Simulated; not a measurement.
Xe49+, configuration [He] 2s2 2p0.75 3s0.25 (fractional occupations, a model configuration). Method: Dirac Kohn-Sham, exchange-only PBE, spin-unpolarised, spherical densities, finite nucleus; open shells fill j = l - 1/2 first; Fermi nuclear charge, rms radius 4.7859 fm; computed with a radial shooting solver on a logarithmic mesh with Libxc functionals.

Normalised radial functions P(r) = r R(r) (large component), r in bohr:

```
   r/bohr * 1s1/2, o 2p3/2 (the largest magnitude, 5.37, reaches the edge; | marks zero, & curves that meet)
 0.001029 o         *
 0.001277 o           *
 0.001585 o             *
 0.001967 o                *
 0.002442 o                   *
  0.00303 o                       *
 0.003761 |o                          *
  0.00463 |o                              *
 0.005747 |o                                   *
 0.007132 | o                                       *
 0.008852 |  o                                           *
  0.01099 |   o                                              *
  0.01363 |     o                                               *
  0.01692 |       o                                              *
  0.02083 |          o                                          *
  0.02586 |             o                                   *
  0.03209 |                  o                        *
  0.03983 |                      o           *
  0.04943 |                         * o
  0.06135 |                *             o
  0.07614 |        *                      o
  0.09375 |   *                          o
   0.1164 | *                       o
   0.1444 *                   o
   0.1792 *           o
   0.2224 *     o
   0.2761 * o
   0.3426 *o
   0.4218 &
   0.5236 &
   0.6498 &
   0.8064 &
```

1s1/2: eigenvalue -39077 eV, 0 radial nodes, <r> = 0.0266 bohr, 90 % of the charge inside 0.0477 bohr. 2p3/2 (empty): eigenvalue -8779.2 eV, 0 radial nodes, <r> = 0.0955 bohr, 90 % of the charge inside 0.153 bohr.

Cost: the calculation behind this took 0.03 s of wall time on one thread (processor not recorded).
